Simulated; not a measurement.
# Cost against result

Saddle point of C2H8AlClO, singlet (C₂H₆AlCl ([CH3][Al]([CH3])[Cl]) + H₂O → CH₄AlClO ([CH3][Al]([OH])[Cl]) + CH₄; bonds formed: C2–H5; dative contacts that become bonds: Al1–O6; bonds broken: Al1–C2, H5–O6), PBE0-D4/def2-TZVP structure:

Al1  (0.362, -0.501, 0.094)
C2  (0.103, 1.572, 0.388)
C3  (-1.290, -1.509, 0.136)
Cl4  (2.046, -1.188, 1.200)
H5  (0.728, 0.998, -0.820)
O6  (0.988, 0.085, -1.554)
H7  (0.748, 2.440, 0.211)
H8  (0.192, 1.408, 1.472)
H9  (-0.926, 1.866, 0.175)
H10  (-1.122, -2.544, -0.178)
H11  (-1.710, -1.545, 1.145)
H12  (-2.045, -1.078, -0.526)
H13  (1.927, -0.004, -1.744)
(Å)

Barriers are electronic and count from the start structure reached by relaxing down the imaginary mode.

Basis: as named in each row; cores frozen in the correlated methods. B3LYP uses VWN-RPA correlation. Extrapolation: Hartree–Fock as exp(−7.88 √X), correlation as X^−2.97.

Times are rough, for one single point on 8 threads of a shared host (Arm Neoverse V1).

The estimate by CCSD(T) at an estimated basis limit (MP2 extrapolated from triple and quadruple zeta, plus CCSD(T) − MP2 in triple zeta) is 0.871 eV.

```
      method       basis  time (s)  barrier (eV)  method less estimate
          HF      STO-3G   under 1         2.294                 1.423
      PBE-D4      STO-3G   under 1         0.989                 0.119
       SPW92    def2-SVP   under 1         0.424                -0.446
    B3LYP-D4       6-31G   under 1         1.059                 0.188
     PBE0-D4    def2-SVP   under 1         0.764                -0.107
      PBE-D4    def2-SVP   under 1         0.608                -0.262
       SPW92  def2-TZVPP   under 1         0.441                -0.430
      PBE-D4  def2-TZVPP         1         0.612                -0.258
     BLYP-D4  def2-TZVPP         1         0.712                -0.159
    BHLYP-D4  def2-TZVPP         2         0.959                 0.089
    B3LYP-D4  def2-TZVPP         2         0.802                -0.068
     PBE0-D4  def2-TZVPP         2         0.740                -0.131
CAM-B3LYP-D4  def2-TZVPP         2         0.822                -0.049
     wB97M-V    def2-SVP         3         0.856                -0.014
   r2SCAN-D4  def2-TZVPP         3         0.667                -0.204
  r2SCAN0-D4  def2-TZVPP         3         0.769                -0.102
     CCSD(T)    def2-SVP         4         0.972                 0.102
      B2PLYP  def2-TZVPP         4         0.830                -0.041
  RPA on PBE  def2-TZVPP         4         0.858                -0.012
    PBE-QIDH  def2-TZVPP         4         0.820                -0.050
     wB97X-V  def2-TZVPP         6         0.840                -0.031
      B97M-V  def2-TZVPP         6         0.839                -0.032
     wB97M-V  def2-TZVPP         6         0.844                -0.027
         MP2  def2-QZVPP        17         0.800                -0.071
     CCSD(T)  def2-TZVPP       130         0.874                 0.003
```

All methods are single points on the PBE0-D4 structures.

T1 diagnostic: at most 0.010.

The step is the kind of ligand exchange by which a precursor binds to a hydroxyl group, or is hydrolysed, in atomic layer deposition of oxides.

Labels in which every atom is bracketed show which atoms are joined, not bond orders.
